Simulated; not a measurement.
`O=[C](O)[GeH3]` + `CN[SiH2]O` → `C[N]([GeH3])[SiH2]O` + `O=CO`  (ligand exchange at a Ge–C bond)

Calculated with an electronic-structure code (gas phase, PBE0-D4/def2-TZVP geometries, no zero-point term in ΔE). CCSD(T)/CBS is the MP2 limit (def2-TZVPP, def2-QZVPP) plus CCSD(T) − MP2 in def2-TZVPP, frozen cores. This one scheme is used for every species. Functionals use def2-TZVPP. For Ge outer-core shells are correlated without core-valence functions, which leaves a few kJ/mol of doubt a bond. Scalar relativity is left out up to krypton. Each species was taken in one conformer, which may not be the lowest.

```tsv
level	ΔE (kJ/mol)	difference from CCSD(T)/CBS
r2SCAN-D4	-23.8	7.0
PBE0-D4	-24.9	5.9
ωB97X-V	-27.0	3.8
ωB97M-V	-26.0	4.8
B2PLYP	-25.7	5.1
PBE0	-20.1	10.7
SCS-MP2/def2-TZVPP	-36.6	-5.8
CCSD/def2-TZVPP	-32.8	-2.0
SCS-MP2/def2-QZVPP	-35.2	-4.4
CCSD/CBS(def2)	-30.5	0.3
CCSD(T)/CBS	-30.8	0
```

Largest T1 diagnostic among the species: 0.016.

The D4 term adds −8.5 kJ/mol with B3LYP and −4.8 kJ/mol with PBE0; it sums over pairs of atoms, weighted by their polarisabilities, and B3LYP, whose exchange is more repulsive, gets the larger term. From PBE to PBE0 (25 % exact exchange), in def2-TZVPP and without D4, ΔE moves by −5.5 kJ/mol.

B3LYP here is the variant with VWN-RPA as its local correlation; programs differ in this.

CCSD(T)/CBS has its own doubt, a few kJ/mol and more with outer-core shells, so smaller differences from it don't rank the levels.

Wall times of runs on species here (5 to 14 atoms): PBE0-D4/def2-TZVPP single point (4 runs), 1.6 to 6 s each on 2 threads, plus one NVIDIA H100 GPU for one of the runs; CCSD(T)/def2-QZVPP single point, 8 min on 2 threads. They ran on various AMD EPYC and Arm Neoverse processors. The hosts and some GPUs were shared with other jobs. The program was a development build.
